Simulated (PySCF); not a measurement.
## Ionisation energy of Rf⁹⁰⁺ by level of theory

Rf⁹⁰⁺ [Ne] 3s2 3p2 (3P) → Rf⁹¹⁺ [Ne] 3s2 3p1 (2P), as a difference of total energies. Calculation: PySCF 2.14, in an uncontracted even-tempered set (16 s from 36 bohr⁻², ratio 2.5; 13 p from 47 bohr⁻², ratio 2.5; 4 d from 180 bohr⁻², ratio 2.7; 4 f from 260 bohr⁻², ratio 2.7); scalar relativity by spin-free X2C-1e. Correlated levels: outer shells: 1s2 frozen; virtual orbitals above 40 to 60 times the deepest correlated orbital energy dropped. The calculations carry no spin-orbit coupling.

```csv
method,ionisation energy (eV)
UHF,14352.2
MP2 (outer shells),14353.1
SCS-MP2 (outer shells),14352.9
CCSD (outer shells),14353.2
CCSD(T) (outer shells),14353.2
```

Spin-orbit coupling is strong in these open shells (close to jj coupling). The scalar numbers leave it out and a first-order estimate fails, so it can dominate the gap to the real levels.

Breit and QED terms and the two-electron picture change are absent.

For comparison: 15800 ± 300 eV (theoretical estimate listed by NIST; NIST Atomic Spectra Database, ionization energies).
